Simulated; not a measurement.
Reaction (substitution at a C–O bond): `C=C(Br)OC` + `C=N[SiH2]N` → `C=N[SiH2]NC` + `C=C(O)Br`

Isolated molecules relaxed with PBE0-D4/def2-TZVP; ΔE leaves out vibrations. CCSD(T)/CBS is the MP2 limit (def2-TZVPP, def2-QZVPP) plus CCSD(T) − MP2 in def2-TZVPP, frozen cores. Functionals use def2-TZVPP. B3LYP here is the variant with VWN-RPA as its local correlation; programs differ in this. For Br outer-core shells are correlated without core-valence functions, which leaves a few kJ/mol of doubt a bond. Scalar relativity is left out up to krypton. One conformer a species, not always the lowest.

| level | ΔE (kJ/mol) | difference from CCSD(T)/CBS |
| --- | --- | --- |
| PBE-D4 | -1.5 | -1.4 |
| r2SCAN-D4 | 1.2 | 1.3 |
| B3LYP-D4 | 1.4 | 1.5 |
| ωB97X-V | -1.5 | -1.4 |
| r2SCAN | 1.3 | 1.4 |
| B3LYP | 1.5 | 1.6 |
| HF/def2-TZVPP | 0.7 | 0.8 |
| SCS-MP2/def2-TZVPP | -0.5 | -0.4 |
| CCSD/def2-TZVPP | -1.6 | -1.5 |
| CCSD(T)/def2-TZVPP | -0.4 | -0.3 |
| HF/def2-QZVPP | 0.4 | 0.5 |
| MP2/def2-QZVPP | -1.5 | -1.4 |
| SCS-MP2/def2-QZVPP | -0.6 | -0.5 |
| HF/CBS(def2) | 0.4 | 0.5 |
| MP2/CBS(def2) | -1.3 | -1.2 |
| CCSD/CBS(def2) | -1.3 | -1.2 |
| CCSD(T)/CBS | -0.1 | 0 |

Largest T1 diagnostic among the species: 0.012.

CCSD(T)/CBS has its own doubt, a few kJ/mol and more with outer-core shells, so smaller differences from it don't rank the levels.

Wall times of runs on species here (7 to 13 atoms): PBE-D4/def2-TZVPP single point (4 runs), 2.1 to 3.3 s each; r2SCAN-D4/def2-TZVPP single point (4 runs), 3.6 to 4.7 s each; MP2/def2-QZVPP single point (4 runs), 17 to 23 s each; CCSD(T)/def2-TZVPP single point (4 runs), 62 s to 3.4 min each. They ran on 2 to 4 threads of Arm Neoverse V2 or Intel Xeon Platinum 8488C. The hosts were shared with other jobs. The program was a development build.
